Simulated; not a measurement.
`CC#CCF` + `B[SeH]` → `B[Se]CF` + `C#CC`  (substitution at a C–C bond)

Computed with an electronic-structure code on PBE0-D4/def2-TZVP structures; ΔE is electronic, products minus reactants. CCSD(T)/CBS is the MP2 limit (def2-TZVPP, def2-QZVPP) plus CCSD(T) − MP2 in def2-TZVPP, frozen cores. This one scheme is used for every species. DFT in def2-TZVPP. B3LYP here is the variant with VWN-RPA as its local correlation; programs differ in this. For Se outer-core shells are correlated without core-valence functions, which leaves a few kJ/mol of doubt a bond. Scalar relativity is left out up to krypton. Each species was taken in one conformer, which may not be the lowest.

```tsv
level	ΔE (kJ/mol)	difference from CCSD(T)/CBS
PBE-D4	18.6	3.4
r2SCANh-D4	20.4	5.2
BHLYP-D4	22.3	7.1
CAM-B3LYP-D4	22.2	7.0
ωB97X-V	19.5	4.3
B2PLYP	19.6	4.4
PBE-QIDH	21.6	6.4
B3LYP	22.4	7.2
r2SCAN0	22.2	7.0
RPA@PBE/def2-TZVPP	16.0	0.8
CCSD/def2-SVP	38.4	23.2
CCSD(T)/def2-SVP	36.8	21.6
CCSD(T)/def2-TZVPP	16.8	1.6
SCS-MP2/def2-QZVPP	16.4	1.2
HF/CBS(def2)	28.1	12.9
CCSD/CBS(def2)	17.5	2.3
CCSD(T)/CBS	15.2	0
```

Largest T1 diagnostic among the species: 0.013.

From BLYP to BHLYP (50 % exact exchange), in def2-TZVPP and without D4, ΔE moves by +5.5 kJ/mol. The D4 term adds −3.2 kJ/mol with B3LYP and −1.5 kJ/mol with PBE0; it sums over pairs of atoms, weighted by their polarisabilities, and B3LYP, whose exchange is more repulsive, gets the larger term. Leaving LDA and LC-ωPBE aside and taking each functional with its dispersion term where it has one, the values, not all of them listed here, spread over 8.1 kJ/mol, from BLYP-D4 to B97M-V. LDA lies +4.7 kJ/mol from PBE without D4.

CCSD(T)/CBS has its own doubt, a few kJ/mol and more with outer-core shells, so smaller differences from it don't rank the levels.

Wall-clock times of runs on species here (5 to 10 atoms): BLYP-D4/def2-TZVPP single point (4 runs), 0.6 to 2.9 s each on 2 to 4 threads; CCSD(T)/def2-SVP single point (4 runs), 0.45 to 8 s each on 2 to 4 threads; B97M-V/def2-TZVPP single point (4 runs), 2.2 to 14 s each on 2 to 4 threads; CCSD(T)/def2-QZVPP single point, 3.2 min on 2 threads. The processor was Arm Neoverse V1 (where recorded). Some hosts were shared with other jobs. The program was a development build.
